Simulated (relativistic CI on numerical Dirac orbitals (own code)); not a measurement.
**Inner-shell lines of Ac⁵⁷⁺**

Computed by Dirac-Coulomb-Breit CI, separate exchange-only KLI orbitals for each configuration, a model potential for QED, unscaled Slater integrals (own radial code, finite nucleus).

CI space (outside the closed core 1s2 2s2 3s2 3p6 3d10): 2p⁶4s²4p², 2p⁵4s²4p²4d, 2p⁵4s²4p²5s, 2p⁵4s²4p²5d, 2p⁵4s4p³5s, 2p⁶4s4p³. Levels of other configurations are missing.

The table holds the strongest lines. The upper levels have an inner-shell vacancy. Auger decay, open to those above the ionisation limit, is not computed, and radiative decays to configurations outside the model are missing too. Absolute energies can be off by a few tenths of a per cent, so close lines can change order. LS names give the leading component, which can be well under half, for lower levels too. Brackets number the levels in order of energy.

| λ (Å) | Upper | Lower | A (s⁻¹) | gA (s⁻¹) |
| --- | --- | --- | --- | --- |
| 0.781024 | 2p⁵4s²4p²4d ³D°3 [104] | 2p⁶4s²4p² ³P2 [6] | 1.20e+15 | 8.39e+15 |
| 0.781004 | 2p⁵4s²4p²4d ³D°2 [61] | 2p⁶4s²4p² ³P1 [2] | 9.72e+14 | 4.86e+15 |
| 0.780983 | 2p⁵4s²4p²4d ³D°3 [66] | 2p⁶4s²4p² ¹D2 [3] | 7.33e+14 | 5.13e+15 |
| 0.780945 | 2p⁵4s²4p²4d ³D°1 [23] | 2p⁶4s²4p² ³P0 [1] | 1.37e+15 | 4.11e+15 |
| 0.780651 | 2p⁵4s²4p²4d ³P°2 [108] | 2p⁶4s²4p² ³P2 [6] | 5.62e+14 | 2.81e+15 |
| 0.780575 | 2p⁵4s²4p²4d ¹F°3 [71] | 2p⁶4s²4p² ¹D2 [3] | 3.60e+14 | 2.52e+15 |
| 0.780481 | 2p⁵4s²4p²4d ¹D°2 [74] | 2p⁶4s²4p² ¹D2 [3] | 1.05e+15 | 5.24e+15 |
| 0.780442 | 2p⁵4s²4p²4d ³D°1 [68] | 2p⁶4s²4p² ³P1 [2] | 7.23e+14 | 2.17e+15 |
| 0.780406 | 2p⁵4s²4p²4d ³P°1 [75] | 2p⁶4s²4p² ¹D2 [3] | 1.04e+15 | 3.13e+15 |
| 0.780159 | 2p⁵4s²4p²4d ¹P°1 [113] | 2p⁶4s²4p² ³P2 [6] | 5.97e+14 | 1.79e+15 |
| 0.779864 | 2p⁵4s²4p²4d ¹P°1 [114] | 2p⁶4s²4p² ³P2 [6] | 5.09e+14 | 1.53e+15 |
| 0.779839 | 2p⁵4s²4p²4d ³P°2 [115] | 2p⁶4s²4p² ³P2 [6] | 5.05e+14 | 2.53e+15 |
| 0.723336 | 2p⁵4s²4p²5d ³D°1 [141] | 2p⁶4s²4p² ³P0 [1] | 6.39e+14 | 1.92e+15 |
| 0.723146 | 2p⁵4s²4p²5d ¹D°2 [213] | 2p⁶4s²4p² ¹D2 [3] | 4.20e+14 | 2.10e+15 |
| 0.723116 | 2p⁵4s²4p²5d ³D°2 [202] | 2p⁶4s²4p² ³P1 [2] | 5.16e+14 | 2.58e+15 |
| 0.723116 | 2p⁵4s²4p²5d ³D°1 [203] | 2p⁶4s²4p² ³P1 [2] | 6.18e+14 | 1.85e+15 |
| 0.723078 | 2p⁵4s²4p²5d ¹F°3 [214] | 2p⁶4s²4p² ¹D2 [3] | 2.87e+14 | 2.01e+15 |
| 0.723056 | 2p⁵4s²4p²5d ¹P°1 [217] | 2p⁶4s²4p² ¹D2 [3] | 6.18e+14 | 1.85e+15 |
| 0.722954 | 2p⁵4s²4p²5d ³D°3 [287] | 2p⁶4s²4p² ³P2 [6] | 3.32e+14 | 2.33e+15 |
| 0.722881 | 2p⁵4s²4p²5d ³P°2 [288] | 2p⁶4s²4p² ³P2 [6] | 5.08e+14 | 2.54e+15 |
| 0.722841 | 2p⁵4s²4p²5d ³S°1 [289] | 2p⁶4s²4p² ³P2 [6] | 6.02e+14 | 1.81e+15 |
| 0.651441 | 2p⁵4s²4p²4d ³D°2 [321] | 2p⁶4s²4p² ¹D2 [3] | 3.86e+14 | 1.93e+15 |
| 0.651358 | 2p⁵4s²4p²4d ³D°1 [313] | 2p⁶4s²4p² ³P0 [1] | 9.57e+14 | 2.87e+15 |
| 0.651313 | 2p⁵4s²4p²4d ³D°1 [320] | 2p⁶4s²4p² ³P1 [2] | 8.79e+14 | 2.64e+15 |
| 0.651263 | 2p⁵4s²4p²4d ¹F°3 [323] | 2p⁶4s²4p² ¹D2 [3] | 8.98e+14 | 6.28e+15 |
| 0.651234 | 2p⁵4s²4p²4d ³D°2 [321] | 2p⁶4s²4p² ³P1 [2] | 5.50e+14 | 2.75e+15 |
| 0.650887 | 2p⁵4s²4p²4d ³D°1 [351] | 2p⁶4s²4p² ³P2 [6] | 8.23e+14 | 2.47e+15 |
| 0.65088 | 2p⁵4s²4p²4d ³P°2 [352] | 2p⁶4s²4p² ³P2 [6] | 8.25e+14 | 4.12e+15 |
| 0.650794 | 2p⁵4s²4p²4d ³P°1 [325] | 2p⁶4s²4p² ¹D2 [3] | 9.00e+14 | 2.70e+15 |
| 0.650726 | 2p⁵4s²4p²4d ³D°3 [353] | 2p⁶4s²4p² ³P2 [6] | 9.22e+14 | 6.46e+15 |
| 0.609554 | 2p⁵4s²4p²5d ³G°3 [403] | 2p⁶4s²4p² ¹D2 [3] | 2.22e+14 | 1.55e+15 |
| 0.609489 | 2p⁵4s²4p²5d ³F°2 [404] | 2p⁶4s²4p² ¹D2 [3] | 3.17e+14 | 1.58e+15 |
| 0.609433 | 2p⁵4s²4p²5d ³D°2 [400] | 2p⁶4s²4p² ³P1 [2] | 3.67e+14 | 1.84e+15 |
| 0.60926 | 2p⁵4s²4p²5d ³P°2 [453] | 2p⁶4s²4p² ³P2 [6] | 4.23e+14 | 2.11e+15 |
| 0.609238 | 2p⁵4s²4p²5d ³D°3 [455] | 2p⁶4s²4p² ³P2 [6] | 4.43e+14 | 3.10e+15 |

The run behind this took 1.5 s of wall time on one thread (processor not recorded).
